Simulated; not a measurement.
`CBCCO` + NH₃ → `NCCO` + `BC`  (substitution at a C–B bond)

Calculated with an electronic-structure code (gas phase, PBE0-D4/def2-TZVP geometries, no zero-point term in ΔE). CCSD(T)/CBS adds triple-zeta CCSD(T) − MP2 to the extrapolated MP2 energy (def2 sets, frozen cores). This one scheme is used for every species. Functionals use def2-TZVPP. Each species was taken in one conformer, which may not be the lowest.

(1) Is it downhill or uphill in electronic energy at CCSD(T)/CBS, and by how much? (An estimate is asked.)

(2) What do these levels give: r2SCAN0, BHLYP, CAM-B3LYP, CCSD/def2-SVP, SCS-MP2/def2-TZVPP, SCS-MP2/def2-QZVPP? (Best estimate.)

(3) What do rigid-rotor, harmonic-oscillator terms from PBE0-D4/def2-TZVP frequencies (298.15 K, 1 bar) make of the CCSD(T)/CBS value? (Estimate.)

Largest T1 diagnostic among the species: 0.010.

Results:

(1) Computed: Uphill: ΔE = +0.81 eV.

(2) The calculation gave: r2SCAN0 0.81, BHLYP 0.72, CAM-B3LYP 0.74, CCSD/def2-SVP 0.62, SCS-MP2/def2-TZVPP 0.74, SCS-MP2/def2-QZVPP 0.76 eV.

(3) The program gave: ΔZPE = +0.02 eV, ΔH = +0.80 eV, ΔS = 1 J/(mol·K), ΔG = +0.79 eV.

The D4 term adds +0.03 eV with B3LYP and +0.02 eV with PBE0; it sums over pairs of atoms, weighted by their polarisabilities, and B3LYP, whose exchange is more repulsive, gets the larger term. Leaving LDA and LC-ωPBE aside and taking each functional with its dispersion term where it has one, the values, not all of them listed here, spread over 0.11 eV, from BHLYP-D4 to B97M-V. At CCSD(T), def2-SVP lies −0.17 eV from the extrapolated value and def2-TZVPP −0.03 eV.

B3LYP here is the variant with VWN-RPA as its local correlation; programs differ in this.

Wall times of runs on species here (4 to 14 atoms): PBE0-D4/def2-TZVPP single point (4 runs), 0.46 to 7.5 s each; PBE0-D4/def2-TZVP vibrational analysis (4 runs), 7.5 s to 4.9 min each. They ran on 2 to 4 threads of AMD EPYC 7R13 or virtual AMD Turin (where recorded). Some hosts were shared, so the times are rough. The program was a development build.
